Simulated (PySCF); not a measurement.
Input for PySCF:
```python
from pyscf import gto, scf, ci

mol = gto.M(
    atom='''
B     0.22600591    0.21040067    0.20681050
F     0.35233987    1.54360372    0.02260984
F     0.72285462   -0.20334995    1.39398515
Cl   -1.41188679   -0.46823370   -0.21518980
N     1.26048615   -0.47541875   -0.94587341
H     1.25023407   -1.48661111   -0.82833402
H     2.20069894   -0.10981192   -0.80199388
H     0.92095964   -0.22996029   -1.87373899
''',
    basis='def2-svp',
    verbose=4,
    max_memory=1800,
)

mf = scf.RHF(mol)
mf.kernel()

myci = ci.CISD(mf, frozen=9)
myci.kernel()
print('E(CISD) = %.10f' % myci.e_tot)
```

Problem. What does this run give for the number of basis functions, nuclear repulsion energy?

Solution. 
* **number of basis functions**: 89
* **nuclear repulsion energy**: 234.6977 Eh
